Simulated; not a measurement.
System: BPH6, charge 1, doublet. BPH6+ (parent SMILES B.P, doublet).
B3LYP-D3(BJ)/def2-TZVP minimum from the program:
```xyz
8

B      0.4312     1.1159     0.5623
H      1.2418     0.9014     1.5298
H      0.4927     2.1515     0.0114
H      0.2796     1.1202     1.8335
P     -0.2007    -0.4677    -0.2990
H      0.5603    -0.7963    -1.4290
H     -1.5112    -0.3254    -0.7751
H     -0.2085    -1.6152     0.5028
```
Charge +1, spin multiplicity 2.

Total energies in cc-pV(D+d)Z, 13 correlated electrons, 6 frozen orbitals. UHF or UKS for unpaired electrons; spin-orbit terms are left out. Correlated methods leave the cores frozen. No relativity. The spin of H6BP+ (parent SMILES B.P, doublet) was assumed, and the state is the lowest solution found for it.

```csv
method,program,energy (Eh),minus CCSDT(Q) (mEh)
HF,unnamed code,-368.56752,275.62
MP2,unnamed code,-368.78905,54.09
CCSD,unnamed code,-368.83507,8.07
CCSD(T),unnamed code,-368.84175,1.39
CCSDT(Q),unnamed code,-368.84314,0.00
```

Rough core times of the program's runs on a shared machine: CCSD(T) under 20 s, CCSDT(Q) 2 min.
